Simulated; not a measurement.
Ideal-gas functions of AlB2FH2OS, SMILES `[F][Al]1[BH]O[B]1S` at 500 K and 1 bar, from a frequency run at PBE0-D4/def2-TZVP.

Molar mass 117.69 g/mol, point group Cs (symmetry number 1), electronic degeneracy 1, moments of inertia 125.682, 387.653, 513.334 u Å². Harmonic wavenumbers (cm⁻¹, unscaled): 104, 131, 144, 247, 369, 386, 391, 470, 602, 733, 747, 854, 947, 1037, 1167, 1180, 2634, 2666.

Use S(trans) = R[1.5 ln M + 2.5 ln T − 1.1517]; rotational temperatures θ = 24.2544 K / I; S(rot) = R[ln(√π/σ · √(T³/θAθBθC)) + 1.5]; for each mode x = 1.438777 ν̃/T, S = R[x/(eˣ − 1) − ln(1 − e⁻ˣ)] and H = RT x/(eˣ − 1); 1 cm⁻¹ = 0.0119627 kJ/mol; R = 8.31446 J/(mol·K).

Question: By hand: the entropy, in J/(mol·K).

Answer: Translation 179.1. Rotation: θ = 0.193, 0.0626, 0.0472 K, giving 125.8. Vibration, mode by mode: 18.38, 16.48, 15.70, 11.33, 8.20, 7.86, 7.76, 6.41, 4.71, 3.50, 3.39, 2.66, 2.15, 1.75, 1.30, 1.26, 0.04, 0.03, in all 112.9. Electronic 0.0. Sum 417.8 J/(mol·K).

Question: By hand: H − E and G − E in kJ/mol, counted from the electronic energy.

Answer: Zero-point energy ½ × 14809 × 0.0119627 = 88.6; thermal vibration 29.4; translation, rotation and pV give 4 RT = 16.6. H − E = 134.6 kJ/mol, and G − E = 134.6 − 500 × 417.8/1000 = -74.3 kJ/mol.

Vibration gives 27 % of the entropy, 50.6 J/(mol·K) of it from the modes under 150 cm⁻¹: soft modes count most, and the harmonic formula is weakest for them. The sum counts one conformer and one mirror image; others add a mixing term.

Wall times of runs on this molecule (8 atoms): PBE0-D4/def2-TZVP relaxation, 28 s; PBE0-D4/def2-TZVP vibrational analysis, 1.9 min. They ran on 4 threads of Arm Neoverse V1. The hosts were shared with other jobs. The program was a development build.
